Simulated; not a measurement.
Reactions of CH8AsBSi, SMILES `B[AsH]C[SiH3]`.

Isolated molecules relaxed with PBE0-D4/def2-TZVP; ΔE leaves out vibrations. CBS: MP2 limit from def2 TZ/QZ plus the TZ coupled-cluster correction, frozen cores. This one scheme is used for every species. DFT in def2-TZVPP. B3LYP here is the variant with VWN-RPA as its local correlation; programs differ in this. For As, Ge outer-core shells are correlated without core-valence functions, which leaves a few kJ/mol of doubt a bond. Scalar relativity is left out up to krypton. One conformer a species, not always the lowest. Close contacts that the SMILES don't draw, and that count in the energies: H···B 1.36 Å in `B[As](C)[SiH3]`.

| reaction | B3LYP-D4 (kcal/mol) | CCSD(T)/CBS(def2) (kcal/mol) |
| --- | --- | --- |
| `B[AsH]C[SiH3]` + `C=C[NH][GeH3]` → `B[N]([GeH3])C=C` + `[SiH3]C[AsH2]` | -29.8 | -29.6 |
| `B[AsH]C[SiH3]` → `B[As](C)[SiH3]` | -9.0 | -10.5 |
| `B[AsH]C[SiH3]` + H₂ → `B[AsH2]` + `C[SiH3]` | -12.0 | -10.8 |
| `B[AsH]C[SiH3]` + `C1=NC1` → `[SiH3]C[AsH2]` + `BC1C=N1` | -1.2 | 0.7 |
| `B[AsH]C[SiH3]` + `CBN` → `CBNC[SiH3]` + `B[AsH2]` | 13.3 | 14.9 |
| `B[AsH]C[SiH3]` → `[SiH3]CB[AsH2]` | -12.2 | -11.4 |
| `B[AsH]C[SiH3]` + `CCO` → `B[AsH]CO` + `CC[SiH3]` | 6.6 | 7.4 |
| `B[AsH]C[SiH3]` + SiH₄ → `[SiH3]C[AsH][SiH3]` + BH₃ | 0.9 | 1.5 |
| `B[AsH]C[SiH3]` + `O[SiH](Cl)CF` → `FC[SiH]([SiH3])Cl` + `B[AsH]CO` | 48.1 | 50.7 |
| `B[AsH]C[SiH3]` + `FCCl` → `FC(Cl)C[SiH3]` + `B[AsH2]` | 0.1 | 0.2 |

Largest T1 diagnostic: 0.014, for `B[AsH2]`.

Wall-clock times of runs on species here (2 to 15 atoms): PBE0-D4/def2-TZVPP single point (23 runs), 0.05 to 9 s each on 2 to 4 threads, plus one NVIDIA H100 GPU for one of the runs; PBE0-D4/def2-TZVP vibrational analysis (15 runs), 0.15 s to 3.5 min each on 2 to 4 threads. They ran on various AMD EPYC, Arm Neoverse and Intel Xeon processors (where recorded). Some hosts and some GPUs were shared with other jobs. The program was a development build.
